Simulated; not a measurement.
`BB[SiH2]C` + `C=CN[SiH3]` → `BN([SiH3])C=C` + `B[SiH2]C`  (cleavage of the B–B bond)

Isolated molecules relaxed with PBE0-D4/def2-TZVP; ΔE leaves out vibrations. CBS: MP2 limit from def2 TZ/QZ plus the TZ coupled-cluster correction, frozen cores. This one scheme is used for every species. DFT in def2-TZVPP. One conformer a species, not always the lowest.

CCSD(T)/CBS gives -1.28 eV.

Another level gave -1.29 eV. Which?
A. CAM-B3LYP-D4/def2-TZVPP
B. CCSD/def2-TZVPP
C. revPBE/def2-TZVPP
D. LDA (SPW92)/def2-TZVPP

B. CCSD/def2-TZVPP -1.29, revPBE -0.94, LDA (SPW92) -1.09, CAM-B3LYP-D4 -1.21 eV.

Largest T1 diagnostic among the species: 0.013.

The D4 term adds −0.06 eV with B3LYP and −0.03 eV with PBE0; it sums over pairs of atoms, weighted by their polarisabilities, and B3LYP, whose exchange is more repulsive, gets the larger term. In def2-TZVPP, CCSD(T) changes the Hartree–Fock value by −0.06 eV (the triples alone add −0.02 eV) and MP2 changes it by −0.11 eV. Leaving LDA and LC-ωPBE aside and taking each functional with its dispersion term where it has one, the values, not all of them listed here, spread over 0.24 eV, from BHLYP-D4 to B97M-V. LDA lies −0.09 eV from PBE without D4.

B3LYP here is the variant with VWN-RPA as its local correlation; programs differ in this.

CCSD(T)/CBS has its own doubt, a few kJ/mol and more with outer-core shells, so smaller differences from it don't rank the levels.

Wall times of runs on species here (10 to 13 atoms): BHLYP-D4/def2-TZVPP single point (4 runs), 2.1 to 4.4 s each on 2 threads, plus one NVIDIA H100 GPU for one of the runs; PBE0-D4/def2-TZVP vibrational analysis (4 runs), 81 s to 3.5 min each on 2 threads, plus one NVIDIA H100 GPU for 2 of the runs. They ran on various AMD EPYC and Arm Neoverse processors. The hosts and some GPUs were shared with other jobs. The program was a development build.
